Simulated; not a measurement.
Relaxation path of NbF3Cl (start shape: square pyramidal with the centre at the apex). Level of theory: PBE0-D3(BJ)/def2-TZVP with def2 ECPs, unrestricted.

```xyz
5

Nb    -0.0853     0.0000     0.8216
Cl     2.4370     0.0000    -0.3546
F     -0.0853     2.0956    -0.1556
F     -2.1810     0.0000    -0.1556
F     -0.0853    -2.0956    -0.1556
```
Charge 0, spin multiplicity 2.

Energy above the end point at the optimiser's evaluations (trial steps that it rejected included):

(evaluation, kcal/mol): (1, 187.47); (2, 108.23); (4, 26.30); (5, 22.78); (6, 22.43); (7, 20.82); (9, 8.92); (10, 2.58); (11, 0.10); (12, 0.10); (14, 0.00); (15, 0.00)

Distances along the way (Å):

```
evaluation  Nb1–Cl2  Nb1–F3  Nb1–F5
----------  -------  ------  ------
1              2.78    2.31    2.31
3              2.50    1.93    1.93
6              2.30    1.86    1.86
9              2.31    1.89    1.89
12             2.29    1.86    1.86
15             2.28    1.85    1.85
```

Outcome: the intended bonds are there, in a shape that is four-coordinate with largest angles of 130° and 123°; minimum (Cs). Spin–orbit coupling is left out, which matters for heavy atoms. The multiplicity was held at 2; other spin states were not compared, and one may lie lower. <S²> = 0.75.
